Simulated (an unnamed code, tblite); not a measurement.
Group IV nanocrystal family: gap (eV) at several levels, gas phase, relaxed structures; the unnamed code, xTB through tblite. Core potentials for Sn in the def2 sets, no spin–orbit coupling. A dash marks a value that wasn't run or was left out as unsound. The structures are stationary points that may keep the symmetry of their start.

| species | state | geometry | GFN1-xTB | GFN2-xTB | PBE-D4/def2-SVP | PBE-D4/def2-TZVP | PBE0-D4/def2-SVP | PBE0-D4/def2-TZVP |
| --- | --- | --- | --- | --- | --- | --- | --- | --- |
| C35H36 | singlet | PBE-D4/def2-SVP | 7.94 | 9.95 | 5.67 | – | 7.68 | – |
| Ge23H32 | singlet | PBE-D4/def2-SVP | 2.87 | 3.61 | 3.98 | 3.92 | 5.55 | 5.48 |
| CH26Sn15, disc, 1 of the caps CH3 | singlet | PBE-D4/def2-SVP | 1.73 | 1.18 | 3.00 | – | 4.51 | – |
| Ge12NH23, rod, 1 of the caps NH2 | singlet | PBE-D4/def2-SVP | 3.32 | 4.22 | 4.01 | 4.05 | 5.93 | 5.90 |
| Sn21H32, disc | singlet | PBE-D4/def2-SVP | 1.66 | 1.11 | 2.92 | 2.87 | 4.44 | 4.38 |
| Si20H30 | singlet | PBE-D4/def2-SVP | 2.49 | 2.92 | 4.14 | 4.00 | 5.76 | 5.63 |
| Si35H42, rod | singlet | r2SCAN-D4/def2-SVP | 2.33 | 2.56 | 3.57 | 3.41 | 5.10 | 4.94 |
| C21H28 | singlet | PBE-D4/def2-SVP | 8.06 | 10.22 | 6.09 | 5.66 | 8.18 | 7.64 |
| Si11H18 | singlet | PBE-D4/def2-SVP | 2.72 | 3.05 | 4.43 | 4.23 | 6.09 | 5.90 |
| Si32H36 | singlet | PBE-D4/def2-SVP | 2.47 | 2.71 | 3.71 | 3.60 | 5.28 | 5.18 |

Over the 8 species that have every level, the mean is 3.24 at GFN1-xTB, 3.80 at GFN2-xTB, 4.11 at PBE-D4/def2-SVP, 3.97 at PBE-D4/def2-TZVP, 5.79 at PBE0-D4/def2-SVP, 5.63 at PBE0-D4/def2-TZVP. Orbital gaps grow with the share of exact exchange and aren't one observable across functionals.

Timing: 184 timed runs behind this (inputs of 29 to 77 atoms), on 1 to 11 threads of AMD EPYC 7R13, plus one NVIDIA H100 GPU for 104 of the runs. For example: PBE-D4/def2-SVP relaxation in the unnamed code (9 runs, 29 to 71 atoms), 9 to 60 s each on one NVIDIA H100 GPU, with 2 to 11 threads. Each time covers all that its run computed. The hosts and some GPUs were shared, and the unnamed code was a development build.
